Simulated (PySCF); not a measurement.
**Spinor energies of Cm(71+) (curium, charge +71)**

Start: [Ar] 3d7; 3d3/2 filled at m_j = -3/2, -1/2, +1/2, +3/2; 3d5/2 filled at m_j = +1/2, +3/2, +5/2. Calculated with PySCF 2.14 in an even-tempered Gaussian basis (15 s from 26 bohr⁻², ratio 2.8; 13 p from 34 bohr⁻², ratio 2.8; 8 d from 34 bohr⁻², ratio 2.8; 3 f from 120 bohr⁻², ratio 3): generalised Hartree-Fock with the X2C-1e Hamiltonian and a Gaussian nucleus; one run each with spin-orbit coupling (SO) switched off, then screened by Boettger's factors.

```json
{"spinor shell": "1s1/2", "electrons": "2", "ε, spin-free (eV)": "-134371.1", "ε, screened SO (eV)": "-134263.9", "weight of nominal j (screened SO)": "1.000", "rms radius, screened SO (bohr)": "0.0143"}
{"spinor shell": "2s1/2", "electrons": "2", "ε, spin-free (eV)": "-29864.1", "ε, screened SO (eV)": "-29827.2", "weight of nominal j (screened SO)": "1.000", "rms radius, screened SO (bohr)": "0.0577"}
{"spinor shell": "2p1/2", "electrons": "2", "ε, spin-free (eV)": "-25444.7", "ε, screened SO (eV)": "-29002.6", "weight of nominal j (screened SO)": "1.000", "rms radius, screened SO (bohr)": "0.0481"}
{"spinor shell": "2p3/2", "electrons": "4", "ε, spin-free (eV)": "-25444.7", "ε, screened SO (eV)": "-24212.2", "weight of nominal j (screened SO)": "1.000", "rms radius, screened SO (bohr)": "0.0580"}
{"spinor shell": "3s1/2", "electrons": "2", "ε, spin-free (eV)": "-11126.3", "ε, screened SO (eV)": "-11115.2", "weight of nominal j (screened SO)": "1.000", "rms radius, screened SO (bohr)": "0.144"}
{"spinor shell": "3p1/2", "electrons": "2", "ε, spin-free (eV)": "-9865.0", "ε, screened SO (eV)": "-10773.7", "weight of nominal j (screened SO)": "1.000", "rms radius, screened SO (bohr)": "0.136"}
{"spinor shell": "3d3/2", "electrons": "4", "ε, spin-free (eV)": "-8931.0", "ε, screened SO (eV)": "-9069.1", "weight of nominal j (screened SO)": "0.999", "rms radius, screened SO (bohr)": "0.132"}
{"spinor shell": "3d5/2", "electrons": "3", "ε, spin-free (eV)": "-8931.0", "ε, screened SO (eV)": "-8828.0", "weight of nominal j (screened SO)": "0.999", "rms radius, screened SO (bohr)": "0.136"}
```

Task: Where does 3p3/2 lie, and what is the 3p spin-orbit splitting (screened SO)?

Result: At -9539.1 eV, 1234.5 eV above 3p1/2.

```json
{"quantity": "E (hartree)", "spin-free": "-25958.35295", "screened SO": "-26077.65011"}
{"quantity": "M_J", "spin-free": "9/2", "screened SO": "9/2"}
{"quantity": "⟨J²⟩", "spin-free": "24.750", "screened SO": "24.750"}
{"quantity": "⟨L²⟩", "spin-free": "12.000", "screened SO": "16.760"}
{"quantity": "⟨S²⟩", "spin-free": "3.750", "screened SO": "2.517"}
```

Each row is a mean over spinors that exchange with the open shell spreads, by up to 54.702 eV (3p3/2).

Breit and QED terms are absent; they matter most for the inner s and p1/2 levels.

Densities and radii are taken from the X2C orbitals without a picture-change correction, which distorts them close to the nucleus.

Without spin-orbit coupling the j labels of p, d and f shells carry no meaning; the spin-free column gives the mean over the occupied spinors of each nl shell.

Run times: of two timed runs behind this, the shorter needed 6.6 s of wall time and the longer 15 s, on one thread of Arm Neoverse N1. The hosts were shared, so the times are rough. Work shared with other runs, such as the integrals, isn't counted.
